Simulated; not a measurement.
## CH4S ··· BH3O3

The pair of CH4S (SMILES CS, atoms 1–6) and BH3O3 (SMILES OB(O)O, atoms 7–13), both closed shells, in one local arrangement (a lower one may exist), relaxed at PBE0-D4/def2-TZVP:

C1  (0.005, -0.859, -1.906)
S2  (1.438, 0.197, -1.583)
H3  (-0.921, -0.373, -1.606)
H4  (0.146, -1.750, -1.294)
H5  (-0.031, -1.152, -2.954)
H6  (1.083, 1.233, -2.359)
O7  (-0.766, 1.270, 0.711)
B8  (-0.461, 0.447, 1.757)
O9  (-1.397, 0.305, 2.737)
O10  (0.722, -0.249, 1.868)
H11  (-0.064, 1.286, 0.050)
H12  (-1.090, -0.280, 3.431)
H13  (1.334, -0.075, 1.148)
(Å)

Computed with an electronic-structure code (basis: def2-TZVPPD, with def2-QZVPPD for the basis limit); correlated methods freeze the cores. B3LYP uses VWN-RPA correlation. Extrapolation: Hartree–Fock as exp(−7.88 √X), correlation as X^−2.97. Interaction energies count from these two fragments, frozen as in the pair, with the counterpoise correction; negative means bound.

What is the interaction energy by CCSD(T) at an estimated basis limit (MP2 extrapolated from triple and quadruple zeta, plus CCSD(T) − MP2 in triple zeta)? (An estimate is asked for; the value comes from the calculation.)

By the calculation: -28.2 kJ/mol. Hartree–Fock alone gives -10.9 kJ/mol at the basis limit. It counts from the two fragments frozen as in the pair.

The same quantity by other methods in triple zeta, and each one's difference from that estimate:
```csv
method,E_int (kJ/mol),difference
PBE-D4,-32.2,-3.9
revPBE-D4,-29.8,-1.6
BLYP-D4,-29.7,-1.5
r2SCAN-D4,-31.1,-2.9
B97M-V,-28.5,-0.2
PBE0-D4,-31.1,-2.9
B3LYP-D4,-30.1,-1.8
HSE06-D4,-30.9,-2.7
wB97X-V,-28.7,-0.5
wB97M-V,-28.7,-0.4
B2PLYP,-21.9,6.3
HF,-11.0,17.3
MP2,-26.7,1.6
CCSD,-22.8,5.4
CCSD(T),-25.6,2.6
```
Differences are method less estimate.

Basis-set superposition shift (counterpoise-corrected less uncorrected): CCSD(T) 3.8; MP2 3.6; HF 0.4; PBE0-D4 0.4; wB97M-V 0.5 kJ/mol.

No T1 diagnostic of these runs exceeds 0.013.

For scale, one of the runs: CCSD(T)/def2-TZVPPD, 364 basis functions, launched by `dft run in.yaml --threads 2 --pin off --events-out ev --progress --plain --max-ram 22528MiB --backend cuda --devices 0, --max-vram 18GiB`. Hardware: 2 CPU threads of an AMD EPYC 7R13 and a share of one NVIDIA H100, shared host. Wall time 11 s; peak host memory 0.87 GiB.
